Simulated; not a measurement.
The molybdenum ion Mo+, configuration [Ar] 3d10 4s1 4p6 4d5 5d1 (not the ground configuration).

All-electron calculation, non-relativistic Kohn-Sham, LDA (Slater exchange, Perdew-Wang correlation), spin-polarised, spherical densities, point nucleus; open shells are filled with parallel spins first (spin-orbit coupling, left out, can overturn this in heavy ions); relativity is left out, which matters for an element this heavy. Program: a radial shooting solver on a logarithmic mesh with Libxc functionals.

Energy parts (eV):
part                       energy
total                 -108041.347
kinetic                107968.159
electron-nucleus      -256772.949
Hartree                 43942.895
exchange-correlation    -3179.452

Orbitals (lengths in bohr, moments of r in powers of bohr; <r^-3> diverges for s and p1/2; r(max) is where P^2 peaks):
| orbital | occ. | eigenvalue (eV) | <r^-3> | <r> | <r^4> | r(max) |
|---|---|---|---|---|---|---|
| 1s up | 1 | -19316.78 | - | 0.03634 | 7.911e-06 | 0.02404 |
| 1s down | 1 | -19316.53 | - | 0.03634 | 7.911e-06 | 0.02404 |
| 2s up | 1 | -2697.499 | - | 0.1589 | 0.001503 | 0.1343 |
| 2s down | 1 | -2696.667 | - | 0.1589 | 0.001503 | 0.1343 |
| 2p up | 3 | -2487.624 | 2302 | 0.1361 | 0.001007 | 0.1056 |
| 2p down | 3 | -2486.947 | 2302 | 0.1361 | 0.001007 | 0.1056 |
| 3s up | 1 | -470.9401 | - | 0.4417 | 0.07707 | 0.3951 |
| 3s down | 1 | -470.1852 | - | 0.4414 | 0.07668 | 0.3952 |
| 3p up | 3 | -390.2317 | 378.5 | 0.4364 | 0.07990 | 0.3822 |
| 3p down | 3 | -389.4240 | 378.8 | 0.4360 | 0.07934 | 0.3822 |
| 3d up | 5 | -241.7747 | 56.03 | 0.4148 | 0.08275 | 0.3219 |
| 3d down | 5 | -240.7914 | 56.10 | 0.4141 | 0.08164 | 0.3220 |
| 4s up | 1 | -77.7303 | - | 1.124 | 3.088 | 1.009 |
| 4s down | 0 | -73.3453 | - | 1.122 | 3.097 | 1.005 |
| 4p up | 3 | -54.4210 | 56.70 | 1.225 | 4.642 | 1.073 |
| 4p down | 3 | -50.0071 | 57.03 | 1.227 | 4.750 | 1.069 |
| 4d up | 5 | -18.9053 | 4.789 | 1.655 | 19.66 | 1.311 |
| 4d down | 0 | -14.9047 | 4.496 | 1.728 | 25.48 | 1.322 |
| 5d up | 1 | -4.2128 | 0.3416 | 5.965 | 2394 | 5.329 |
| 5d down | 0 | -3.3645 | 0.2764 | 6.681 | 3834 | 5.914 |

The highest occupied level is 5d up at -4.213 eV. The configuration is held as typed, so some empty levels lie below it. The density falls to 0.001 e/bohr^3 at r = 4.17 bohr. Summed over all electrons, <r^2> = 72.15 bohr^2, which gives a Langevin (diamagnetic) susceptibility term of -57.1 x 10^-6 cm^3/mol.

Time and hardware: the run behind this needed 0.24 s of wall time on one thread (processor not recorded).
